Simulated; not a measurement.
Harmonic frequencies (cm⁻¹) at PBE0-D4/def2-TZVP from the program: 114, 152, 181, 281, 338, 417, 507, 542, 603, 634, 692, 747, 750, 849, 911, 944, 987, 998, 1051, 1084, 1227, 1266, 1440, 1455, 1938, 1954, 2043, 2228, 2238, 3039, 3048, 3082, 3101.

Each molecule was computed in one conformer, which needn't be the lowest.

Task: Which molecule is it?
A. `O=CBO[SiH3]`
B. `CSC[SiH2]O`
C. `[SiH3]C[CH2][GaH2]`
D. `C=[C](O)[GaH2]`

Result: C.

Wall-clock times of runs on species here: PBE0-D4/def2-TZVP vibrational analysis (4 runs), 1.9 to 3.8 min each. They ran on 2 to 4 threads of AMD EPYC 7B13 or Arm Neoverse V1 (where recorded). Some shared hosts; development build.
